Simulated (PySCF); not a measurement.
## Radial density of Pu⁸⁴⁺ (plutonium, charge +84)

r2SCAN0, [Ne], closed-shell 1S. Calculation: PySCF 2.14, in an even-tempered Gaussian basis (18 s from 73 bohr⁻², ratio 2.2; 13 p from 95 bohr⁻², ratio 2.2; 5 d from 360 bohr⁻², ratio 2.4; 5 f from 540 bohr⁻², ratio 2.4; 4 g from 820 bohr⁻², ratio 2.4); scalar relativity by spin-free X2C-1e.

```json
{"r (bohr)": "0.0118", "4πr²ρ (e/bohr)": "122.0"}
{"r (bohr)": "0.0199", "4πr²ρ (e/bohr)": "105.0"}
{"r (bohr)": "0.0334", "4πr²ρ (e/bohr)": "141.8"}
{"r (bohr)": "0.0562", "4πr²ρ (e/bohr)": "119.7"}
{"r (bohr)": "0.0945", "4πr²ρ (e/bohr)": "24.23"}
{"r (bohr)": "0.159", "4πr²ρ (e/bohr)": "0.4466"}
{"r (bohr)": "0.267", "4πr²ρ (e/bohr)": "0.0001703"}
```

Densities and radii are taken from the X2C orbitals without a picture-change correction, which distorts them close to the nucleus.

Spin-orbit coupling, which splits the p, d and f shells strongly at this Z, is absent.
